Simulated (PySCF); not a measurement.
Compound: CH₈B₂GeO.
SMILES with atom numbers: `[BH2:1][CH2:2][BH:3][O:4][GeH3:5]` (hydrogens: H6, H7 on B1; H8, H9 on C2; H10 on B3; H11, H12, H13 on Ge5)

Computed, not measured: PySCF, PBE0-D3(BJ)/def2-SVP geometry optimisation, gas phase.

Problem. Give the optimised bond lengths and angles.

Solution. 
```
                     bond  length (bohr)   order
                    B1–C2          2.918  single
                    C2–B3          3.012  single
                    B3–O4          2.543  single
                   O4–Ge5          3.403  single
             B1–H6, B1–H7          2.291  single
             C2–H8, C2–H9          2.081  single
                   B3–H10          2.296  single
Ge5–H11, Ge5–H12, Ge5–H13          2.900  single
```

Bonds in one row agree within 0.02 bohr and their mean is given. Orders are formal, as drawn. A selection of angles:
```
      angle  degrees
   C2–B1–H6    120.6
   H6–B1–H7    118.0
   B1–C2–B3    104.4
   B1–C2–H8    112.0
   B1–C2–H9    112.7
   B3–C2–H8    106.0
   B3–C2–H9    109.3
   H8–C2–H9    111.8
   C2–B3–O4    123.9
  C2–B3–H10    120.0
  O4–B3–H10    116.2
  B3–O4–Ge5    134.3
 O4–Ge5–H11    105.3
 O4–Ge5–H12    110.1
H11–Ge5–H12    111.9
```

Dihedral angles: B1–C2–B3–O4 88° (synclinal); C2–B3–O4–Ge5 -2° (synperiplanar). The mirror-image conformer, all signs reversed, is as good.

Ge5 (germanium bonded to O and 3 H) is distorted tetrahedral (angles from 105.2° to 112.0°). The B–C distances run from 1.544 Å (B1–C2, drawn single) to 1.594 Å (C2–B3, drawn single), a spread of 0.050 Å. B3 (three-coordinate boron) is planar (angles 123.9°, 120.0° and 116.2°, sum 360.0°, 0.01 Å off the plane of its three neighbours). B1 (three-coordinate boron) is planar (angles 121.3°, 120.6° and 118.0°, sum 359.9°, 0.03 Å off the plane of its three neighbours). Of the pairs four or more bonds apart, H9···H12 is among the closest relative to their van der Waals radii: 2.46 Å, 102 % of the sum of Bondi's values.

Point group: C1 (no symmetry element, even within 0.4 Å). Not checked by PBE0-D3(BJ)/def2-SVP frequencies. The numbers are those of one conformer (H–B1–C2–B3 -92° and 84°, B1–C2–B3–O4 88°, C2–B3–O4–Ge5 -2°).

Time and hardware: the PBE0-D3(BJ)/def2-SVP geometry optimisation behind this (13 atoms in its input) took 68 s on one thread of Arm Neoverse V1, with a peak memory of 0.54 GiB. The host was shared with other jobs.
